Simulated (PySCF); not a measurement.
Dipole response of Po⁺ (polonium, charge +1)

[Xe] 4f14 5d10 6s1 6p3 6d1, high-spin 6D determinant (an excited configuration). All numbers are calculated (PySCF 2.14, a scalar-relativistic core potential, in aug-cc-pVQZ-PP with ECP60MDF). Coupled (time-dependent) response in atomic units; α is the mean over directions.

| method | mean α (bohr³) | α xx, yy, zz | C₆ (like pair) | S(−4) |
| --- | --- | --- | --- | --- |
| TPSS | 123.6 | 164.3, 164.3, 42.44 | 1140 | 31160 |

S(−4) is the Cauchy moment in α(ω) = α(0) + S(−4) ω² + …

Spin-orbit coupling is absent.

α(iu) at TPSS:

```json
{"u (hartree)": "0", "α(iu) (bohr³)": "123.6"}
{"u (hartree)": "0.0500", "α(iu) (bohr³)": "83.28"}
{"u (hartree)": "0.100", "α(iu) (bohr³)": "54.87"}
{"u (hartree)": "0.200", "α(iu) (bohr³)": "33.15"}
{"u (hartree)": "0.300", "α(iu) (bohr³)": "23.30"}
{"u (hartree)": "0.500", "α(iu) (bohr³)": "13.82"}
{"u (hartree)": "0.750", "α(iu) (bohr³)": "8.594"}
{"u (hartree)": "1.00", "α(iu) (bohr³)": "6.007"}
{"u (hartree)": "1.50", "α(iu) (bohr³)": "3.579"}
{"u (hartree)": "2.00", "α(iu) (bohr³)": "2.454"}
{"u (hartree)": "3.00", "α(iu) (bohr³)": "1.394"}
{"u (hartree)": "5.00", "α(iu) (bohr³)": "0.6244"}
```

A single London oscillator, α(iu) = α/(1 + u²/ω²), gives C₆ = (3/4) ω α². Matching the computed C₆ needs ω = 4 × 1140 / (3 × 123.6²) = 0.0995 hartree.

For an ion, C₆ is the dispersion term alone; charge-induced terms of lower order in 1/R come first.

The components differ because the open shell of this determinant is not spherical; for a pure term their mean is the scalar polarisability.

Energies and moments cover only the electrons outside the core potential. Spin-orbit coupling is strong in this species (close to jj coupling), so the high-spin LS determinant is a model state, not a physical level. The outer electron is Rydberg-like, and this basis confines it to a smaller radius and binds it less than a complete one would.
